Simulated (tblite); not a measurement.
Question: Give a GFN2-xTB geometry of `C=CC(=O)[C](C)C` [radical]. (Doublet state.)

Answer: 
```
atom  x, y, z in Å
C1     2.8746   -0.3794   -0.3066
C2     1.5799   -0.5930   -0.1065
C3     0.6083    0.5241   -0.1625
O4     0.9865    1.6794   -0.4065
C5    -0.7774    0.2348    0.0728
C6    -1.2945   -1.1248    0.3699
C7    -1.7454    1.3528    0.0157
H8     3.2275    0.6180   -0.5129
H9     3.6064   -1.1685   -0.2724
H10    1.2057   -1.5834    0.1021
H11   -1.0798   -1.8137   -0.4497
H12   -0.8269   -1.5358    1.2667
H13   -2.3710   -1.0983    0.5236
H14   -1.2257    2.2804   -0.2122
H15   -2.5045    1.1630   -0.7466
H16   -2.2713    1.4533    0.9679
```

Any rigid rotation of these coordinates is as good. Atoms count from 1 in this order. C1 (carbon bonded to C and 2 H) is planar (angles 122.7°, 119.8° and 117.5°, sum 360.0°, 0.00 Å off the plane of its three neighbours). C2 (carbon bonded to 2 C and H) is planar (angles 121.0°, 120.8° and 118.2°, sum 360.0°, 0.00 Å off the plane of its three neighbours). Of the pairs four or more bonds apart, O4···H14 is among the closest relative to their van der Waals radii: 2.30 Å, 85 % of the sum of Bondi's values. The C–C distances run from 1.327 Å (C1=C2, drawn double) to 1.485 Å (C5–C6, drawn single), a spread of 0.158 Å.

Bonds between heavy atoms (Å): C1=C2 1.327, C2–C3 1.482, C3=O4 1.240, C3–C5 1.435, C5–C6 1.485, C5–C7 1.480.

Computed geometry: GFN2-xTB, gas phase. This method treats the open shell by occupation alone, without spin polarisation.

Point group: Cs (every atom within 0.08 Å of its image). Its GFN2-xTB frequencies are all real (lowest 51 cm⁻¹). Torsions: C1–C2–C3–O4 0°. 3 starts were optimised and ended at 0.00, 0.04 and 1.54 kcal/mol (GFN2-xTB); the lowest of these is shown.

One conformer stands for the species.

Wall times with 16 atoms in the input: GFN2-xTB harmonic vibrations run, 0.33 s; GFN2-xTB geometry optimisation, 0.46 s. They ran on one thread of Arm Neoverse V2. The times give a sense of scale, and aren't a controlled comparison. The hosts were shared with other jobs, which can slow a run.
